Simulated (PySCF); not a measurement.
Input for PySCF:
```python
from pyscf import gto, scf, dft

mol = gto.M(
    atom='''
C    -0.00000000   -0.00000000   -0.59337256
N     0.00000000    0.00000000    0.50860505
''',
    basis='def2-sv(p)',
    charge=1,
    verbose=3,
)

mf = dft.RKS(mol)
mf.xc = 'pbe'
mf.kernel()
```

Task: What does this run give for the nuclear repulsion energy, Mulliken (on the basis functions themselves) charges in atom order?

Result: 
The nuclear repulsion energy comes out as 20.1687 Eh and the Mulliken (on the basis functions themselves) charges in atom order is C1 0.52, N2 0.48. The charges are those of the closed-shell singlet that this input sets. CN⁺ has a small HOMO–LUMO gap here (0.69 eV) and strong static correlation, so a triplet or broken-symmetry solution, which this run doesn't try, may lie lower in PBE.
